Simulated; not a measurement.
CH3Si, charge +1, triplet, at a GFN2-xTB geometry of the parent state (a state made from the parent by changing its charge; the spin is typed, not shown lowest); the program with SVWN5/STO-3G.

The input:
Input:
```yaml
crystal:
  periodic: [false, false, false]
  atoms:
    - {symbol: C, position_ang: [-1.13014189, 0.00566523, -0.00711113]}
    - {symbol: Si, position_ang: [0.81261806, -0.00407353, 0.00511319]}
    - {symbol: H, position_ang: [-1.52987408, -0.60088156, -0.82180865]}
    - {symbol: H, position_ang: [-1.52612189, 1.01530756, -0.13055784]}
    - {symbol: H, position_ang: [-1.53980551, -0.39138794, 0.92344859]}
basis:
  gaussian:
    orbitals: STO-3G
hamiltonian:
  xc: {name: SVWN5}
total_charge: 1
magnetization: {spin_polarized: true, initial_magnetization: 2}
```

What the program printed (banner, timings and long lists left out):

```
Functional definition: SVWN5
203 factors; integrals over basis functions are off by at most 1.2e-5 eV
mean field evaluation 1: about -8801.1915 eV, gradient 2.5e1 eV
mean field evaluation 2: about -8781.8640 eV, gradient 5.5e1 eV
mean field evaluation 4: about -8805.8045 eV, gradient 2.2e0 eV
mean field evaluation 8: about -8805.8614 eV, gradient 4.5e-1 eV
mean field evaluation 16: about -8805.8231 eV, gradient 1.9e-5 eV
mean field evaluation 32: about -8805.8235 eV, gradient 1.0e-2 eV
mean field evaluation 64: about -8805.8231 eV, gradient 5.1e-3 eV
mean field -8805.82307666 eV, -323.6080292661 hartree, gradient 3.3e-6 eV, S^2 2.000840; 4 other end points of the search recorded, 0 dependent functions left out
reference -8805.82309482 eV, -323.6080299333 hartree; 12, 10 occupied and 5, 7 virtual orbitals, 203 factors
Total energy: -8805.82309482 eV, -323.6080299333 hartree
```
